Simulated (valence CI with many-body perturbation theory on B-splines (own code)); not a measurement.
## Forbidden lines of Es48+

Calculated by configuration interaction combined with many-body perturbation theory (CI+MBPT): five valence electrons over a frozen Dirac-Fock core [Kr] 4d10, a basis of 7 s, 7 p, 7 d, 7 f, 4 g, 2 h functions for each j, with the one-electron correlation potential Σ1, the two-electron term Σ2, the three-electron term Σ3, Breit, model QED; selected CI, second order for the rest, scaled by the run's own slope (own B-spline code, finite nucleus).

The last digits are not significant, and no measured levels were compared; by estimate large intervals hold to a few tenths of a per cent, small ones and those within an open d or f shell to about a per cent. Among the levels kept, up to 520 cm⁻¹ of a level comes from second order outside the variational space, and about a tenth of that is noise between levels of different J, which matters for small intervals. Only levels of the ground parity were solved; by the run's estimate the other parity begins above the list, which can be wrong where configurations are misplaced.

Lines 1 to 50 of 120 in falling wavelength, among levels below 55.112 eV, chosen from the decays that carry over 1 % of a level's rate. Wavelengths and rates use the calculated energies. S is in atomic units (e²a₀⁴ for E2 and M2, e²a₀⁶ for E3), for M1 in squared Bohr magnetons. Weak lines are less certain than strong ones. Lines between different terms over intervals too small for the method are left out, as are lines whose strength nearly cancels. Where a level lies close to another of its J and parity, the split of strength between their lines is uncertain.

Levels are named by their leading jj configuration (3d3/2^4 stands for four electrons in 3d with j = 3/2), which in mixed levels can hold well under half, so a name can repeat and another be missing. Letters in brackets count levels of one name in rising energy.

| λ vac (nm) | Upper | Lower | Type | A (s⁻¹) | S (a.u.) |
| --- | --- | --- | --- | --- | --- |
| 4799 | (4f5/2^3 4f7/2^2) J=21/2 | (4f5/2^3 4f7/2^2) J=19/2 | M1 | 7.97e-02 | 7.19e+00 |
| 1793 | (4f5/2^4 4f7/2) J=13/2 | (4f5/2^4 4f7/2) J=11/2 [a] | M1 | 2.62e+00 | 7.84e+00 |
| 1394 | (4f5/2^3 4f7/2^2) J=17/2 [b] | (4f5/2^3 4f7/2^2) J=19/2 | M1 | 9.59e-01 | 1.73e+00 |
| 1003 | (4f5/2^3 4f7/2^2) J=17/2 [b] | (4f5/2^3 4f7/2^2) J=15/2 [b] | M1 | 9.03e+00 | 6.08e+00 |
| 759.9 | (4f5/2^4 4f7/2) J=11/2 [a] | (4f5/2^4 4f7/2) J=9/2 [a] | M1 | 4.53e+01 | 8.84e+00 |
| 651.3 | (4f5/2^4 4f7/2) J=1/2 | (4f5/2^4 4f7/2) J=3/2 [a] | M1 | 1.84e+02 | 3.77e+00 |
| 468.1 | (4f5/2^4 4f7/2) J=3/2 [b] | (4f5/2^4 4f7/2) J=5/2 [b] | M1 | 1.05e+02 | 1.60e+00 |
| 442.5 | (4f5/2^4 4f7/2) J=13/2 | (4f5/2^4 4f7/2) J=15/2 | M1 | 1.12e+02 | 5.04e+00 |
| 440.4 | (4f5/2^4 4f7/2) J=9/2 [b] | (4f5/2^4 4f7/2) J=7/2 [b] | M1 | 2.32e+02 | 7.35e+00 |
| 369.4 | (4f5/2^4 4f7/2) J=11/2 [b] | (4f5/2^4 4f7/2) J=9/2 [b] | M1 | 2.39e+02 | 5.37e+00 |
| 352.7 | (4f5/2^3 4f7/2^2) J=19/2 | (4f5/2^3 4f7/2^2) J=17/2 [a] | M1 | 3.33e+02 | 1.08e+01 |
| 281.5 | (4f5/2^3 4f7/2^2) J=17/2 [b] | (4f5/2^3 4f7/2^2) J=17/2 [a] | M1 | 1.24e+01 | 1.85e-01 |
| 261.1 | (4f5/2^4 4f7/2) J=9/2 [b] | (4f5/2^4 4f7/2) J=11/2 [a] | M1 | 2.22e+02 | 1.47e+00 |
| 246.5 | (4f5/2^4 4f7/2) J=5/2 [b] | (4f5/2^4 4f7/2) J=7/2 [b] | M1 | 7.29e+02 | 2.43e+00 |
| 223.2 | (4f5/2^4 4f7/2) J=7/2 [c] | (4f5/2^3 4f7/2^2) J=5/2 [a] | M1 | 6.63e+02 | 2.19e+00 |
| 208.6 | (4f5/2^4 4f7/2) J=9/2 [a] | (4f5/2^4 4f7/2) J=7/2 [a] | M1 | 3.07e+03 | 1.03e+01 |
| 206.1 | (4f5/2^3 4f7/2^2) J=11/2 [b] | (4f5/2^3 4f7/2^2) J=11/2 [a] | M1 | 4.01e+02 | 1.56e+00 |
| 194.3 | (4f5/2^4 4f7/2) J=9/2 [b] | (4f5/2^4 4f7/2) J=9/2 [a] | M1 | 2.83e+02 | 7.70e-01 |
| 191.3 | (4f5/2^3 4f7/2^2) J=17/2 [b] | (4f5/2^3 4f7/2^2) J=15/2 [a] | M1 | 1.20e+01 | 5.63e-02 |
| 183.1 | (4f5/2^3 4f7/2^2) J=13/2 [c] | (4f5/2^3 4f7/2^2) J=11/2 [a] | M1 | 1.25e+03 | 3.97e+00 |
| 167.3 | (4f5/2^3 4f7/2^2) J=9/2 [c] | (4f5/2^3 4f7/2^2) J=9/2 [a] | M1 | 1.42e+03 | 2.46e+00 |
| 167.3 | (4f5/2^4 4f7/2) J=11/2 [b] | (4f5/2^4 4f7/2) J=13/2 | M1 | 8.33e+02 | 1.73e+00 |
| 155.1 | (4f5/2^4 4f7/2) J=7/2 [b] | (4f5/2^4 4f7/2) J=5/2 [a] | M1 | 5.69e+03 | 6.30e+00 |
| 153.0 | (4f5/2^4 4f7/2) J=11/2 [b] | (4f5/2^4 4f7/2) J=11/2 [a] | M1 | 2.82e+02 | 4.49e-01 |
| 146.3 | (4f5/2^3 4f7/2^2) J=13/2 [a] | (4f5/2^4 4f7/2) J=11/2 [b] | M1 | 8.73e+02 | 1.42e+00 |
| 130.4 | (4f5/2^4 4f7/2) J=7/2 [b] | (4f5/2^4 4f7/2) J=7/2 [a] | M1 | 3.14e+03 | 2.06e+00 |
| 127.3 | (4f5/2^4 4f7/2) J=11/2 [b] | (4f5/2^4 4f7/2) J=9/2 [a] | M1 | 5.68e+02 | 5.22e-01 |
| 122.2 | (4f5/2^3 4f7/2^2) J=9/2 [d] | (4f5/2^3 4f7/2^2) J=9/2 [a] | M1 | 2.05e+03 | 1.39e+00 |
| 112.2 | (4f5/2^3 4f7/2^2) J=11/2 [a] | (4f5/2^4 4f7/2) J=9/2 [b] | M1 | 1.94e+03 | 1.22e+00 |
| 106.4 | (4f5/2^3 4f7/2^2) J=3/2 [b] | (4f5/2^4 4f7/2) J=3/2 [b] | M1 | 6.22e+03 | 1.11e+00 |
| 104.9 | (4f5/2^3 4f7/2^2) J=9/2 [b] | (4f5/2^4 4f7/2) J=11/2 [b] | M1 | 3.49e+03 | 1.49e+00 |
| 103.4 | (4f5/2^3 4f7/2^2) J=7/2 [b] | (4f5/2^4 4f7/2) J=5/2 [b] | M1 | 1.51e+03 | 4.95e-01 |
| 102.3 | (4f5/2^4 4f7/2) J=5/2 [b] | (4f5/2^4 4f7/2) J=3/2 [a] | M1 | 4.94e+03 | 1.18e+00 |
| 100.6 | (4f5/2^4 4f7/2) J=9/2 [b] | (4f5/2^4 4f7/2) J=7/2 [a] | M1 | 3.07e+03 | 1.16e+00 |
| 100.3 | (4f5/2^3 4f7/2^2) J=5/2 [b] | (4f5/2^4 4f7/2) J=5/2 [b] | M1 | 4.47e+03 | 1.00e+00 |
| 96.41 | (4f5/2^4 4f7/2) J=3/2 [b] | (4f5/2^4 4f7/2) J=1/2 | M1 | 6.33e+02 | 8.42e-02 |
| 95.87 | (4f5/2^4 4f7/2) J=7/2 [c] | (4f5/2^4 4f7/2) J=5/2 [b] | M1 | 2.32e+03 | 6.07e-01 |
| 95.20 | (4f5/2^4 4f7/2) J=5/2 [b] | (4f5/2^4 4f7/2) J=5/2 [a] | M1 | 2.69e+03 | 5.17e-01 |
| 90.46 | (4f5/2^3 4f7/2^2) J=11/2 [b] | (4f5/2^4 4f7/2) J=11/2 [b] | M1 | 1.69e+03 | 5.58e-01 |
| 87.28 | (4f5/2^3 4f7/2^2) J=7/2 [b] | (4f5/2^4 4f7/2) J=9/2 [b] | M1 | 3.62e+03 | 7.14e-01 |
| 86.72 | (4f5/2^3 4f7/2^2) J=3/2 [b] | (4f5/2^4 4f7/2) J=5/2 [b] | M1 | 1.28e+04 | 1.24e+00 |
| 85.95 | (4f5/2^3 4f7/2^2) J=7/2 [a] | (4f5/2^4 4f7/2) J=7/2 [b] | M1 | 1.65e+04 | 3.11e+00 |
| 85.27 | (4f5/2^4 4f7/2) J=5/2 [b] | (4f5/2^4 4f7/2) J=7/2 [a] | M1 | 2.72e+03 | 3.75e-01 |
| 84.37 | (4f5/2^3 4f7/2^2) J=15/2 [a] | (4f5/2^4 4f7/2) J=13/2 | M1 | 1.03e+04 | 3.66e+00 |
| 83.98 | (4f5/2^4 4f7/2) J=3/2 [b] | (4f5/2^4 4f7/2) J=3/2 [a] | M1 | 6.58e+02 | 5.78e-02 |
| 81.85 | (4f5/2^4 4f7/2) J=7/2 [c] | (4f5/2^4 4f7/2) J=9/2 [b] | M1 | 5.85e+02 | 9.51e-02 |
| 81.72 | (4f5/2^3 4f7/2^2) J=9/2 [a] | (4f5/2^4 4f7/2) J=9/2 [a] | M1 | 1.82e+04 | 3.69e+00 |
| 81.71 | (4f5/2^3 4f7/2^2) J=9/2 [b] | (4f5/2^4 4f7/2) J=9/2 [b] | M1 | 3.12e+04 | 6.32e+00 |
| 79.70 | (4f5/2^3 4f7/2^2) J=11/2 [c] | (4f5/2^4 4f7/2) J=11/2 [b] | M1 | 4.97e+04 | 1.12e+01 |
| 79.56 | (4f5/2^3 4f7/2^2) J=9/2 [d] | (4f5/2^4 4f7/2) J=11/2 [b] | M1 | 5.13e+03 | 9.57e-01 |

Timing: the run behind this took 7.5 min on one thread of Intel Xeon at 2.3 GHz. The host was shared with other jobs, which can slow a run.
